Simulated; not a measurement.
The structure below was handed to an optimiser as a first guess. AlF2, start shape: bent 90.

```xyz
3

Al     0.0000     0.0000    -0.8339
F      1.2509     0.0000     0.4170
F     -1.2509     0.0000     0.4170
```
Charge 0, spin multiplicity 2.

Task: Does this structure survive relaxation with frozen-core MP2/def2-TZVP, unrestricted as run, and what comes out?

Result: After 6 energy evaluations the energy has fallen by 18.2 kcal/mol and the intended bonds are there, in a shape that is bent, 119°. The end point (C2v): minimum.

Final distances Al1–F2 1.652 Å, Al1–F3 1.652 Å; angles at Al1 119°.

At the end point <S²> of the reference = 0.75. Bonds are judged by distance (1.2 times the sum of covalent radii, 1.32 for bridging hydrogen, 1.5 where pieces are held stiffly; atoms across a flat four-ring of two O, N, S or halogen bridges, and doubly bridged s-block atoms, are not joined).
